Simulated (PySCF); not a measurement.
Intended: H₄AsB, singlet, geometry from GFN2-xTB, PySCF with CASSCF(8,7)/STO-3G.

The PySCF input:
```python
from pyscf import gto, scf, mcscf
import numpy

mol = gto.Mole()
mol.atom = '''
    B    -1.612267   -0.208878   -0.016713
    As    0.344623    0.056833   -0.050962
    H     0.693711   -1.179000    0.721127
    H     0.419580    0.899774    1.185605
    H    -2.340255    0.694631    0.146142
    H    -2.084275   -1.246497   -0.287580
'''
mol.basis = 'sto-3g'
mol.charge = 0
mol.spin = 0
mol.verbose = 4
mol.build()

mf = scf.RHF(mol)
mf.kernel()
mc = mcscf.CASSCF(mf, 8, 7)
mc.fix_spin_(ss=0.0)
mc.kernel()
occ = numpy.linalg.eigvalsh(mc.fcisolver.make_rdm1(mc.ci, mc.ncas, mc.nelecas))[::-1]
ss = mc.fcisolver.spin_square(mc.ci, mc.ncas, mc.nelecas)[0]
print('natural occupations', occ.round(4), ' <S^2>', round(ss, 4))
```

What the program printed (banner, timings and long lists left out):

```
ecp = {}

******** <class 'pyscf.scf.hf.RHF'> ********
method = RHF
initial guess = minao
damping factor = 0
level_shift factor = 0
DIIS = <class 'pyscf.scf.diis.CDIIS'>
diis_start_cycle = 1
diis_space = 8
diis_damp = 0
SCF conv_tol = 1e-09
SCF conv_tol_grad = None
SCF max_cycles = 50
direct_scf = True
direct_scf_tol = 1e-13
Set gradient conv threshold to 3.16228e-05
Initial guess from minao.
init E= -2232.79683035133
  HOMO = -0.451663200850874  LUMO = -0.0327164859544625  gap/eV = 11.40012
cycle= 1 E= -2235.87195763735  delta_E= -3.08  |g|= 0.441  |ddm|= 2.55
  HOMO = -0.206133198367641  LUMO = 0.18615530591921  gap/eV = 10.67471
cycle= 2 E= -2235.95947372816  delta_E= -0.0875  |g|= 0.076  |ddm|= 0.889
  HOMO = -0.276022800662119  LUMO = 0.237083503826472  gap/eV = 13.96233
cycle= 3 E= -2235.96249824173  delta_E= -0.00302  |g|= 0.0204  |ddm|= 0.154
  HOMO = -0.279761959437961  LUMO = 0.228587059790843  gap/eV = 13.83288
cycle= 4 E= -2235.96281771352  delta_E= -0.000319  |g|= 0.00464  |ddm|= 0.052
  HOMO = -0.278923143488645  LUMO = 0.231740180328364  gap/eV = 13.89586
cycle= 5 E= -2235.96284308053  delta_E= -2.54e-05  |g|= 0.00115  |ddm|= 0.0158
  HOMO = -0.279034265916377  LUMO = 0.231761237435259  gap/eV = 13.89945
cycle= 6 E= -2235.96284476406  delta_E= -1.68e-06  |g|= 9.39e-05  |ddm|= 0.00501
  HOMO = -0.27905094132618  LUMO = 0.231770412739704  gap/eV = 13.90016
cycle= 7 E= -2235.96284477209  delta_E= -8.03e-09  |g|= 1.22e-05  |ddm|= 0.000355
  HOMO = -0.279048667117625  LUMO = 0.231770034035635  gap/eV = 13.90008
cycle= 8 E= -2235.96284477226  delta_E= -1.69e-10  |g|= 3.7e-06  |ddm|= 4.42e-05
  HOMO = -0.279048540179612  LUMO = 0.231769800773706  gap/eV = 13.90008
Extra cycle  E= -2235.96284477228  delta_E= -1.36e-11  |g|= 1.98e-06  |ddm|= 7.98e-06
converged SCF energy = -2235.96284477228
Traceback (most recent call last):
  File "input.py", line 23, in <module>
  File "site-packages/pyscf/mcscf/mc1step.py", line 870, in kernel
  File "site-packages/pyscf/mcscf/casci.py", line 875, in check_sanity
  File "site-packages/pyscf/mcscf/casci.py", line 825, in ncore
AssertionError
```

**Question.** Why isn't this the intended calculation, and what should change?

**Answer.** The numbers of orbitals and electrons are swapped; PySCF takes orbitals first. The run stops with an error: `AssertionError`. Mend: CASSCF(mf, 7, 8).
```diff
 mf.kernel()
-mc = mcscf.CASSCF(mf, 8, 7)
+mc = mcscf.CASSCF(mf, 7, 8)
 mc.fix_spin_(ss=0.0)
```
The mended run converges to -2236.01366 Eh.
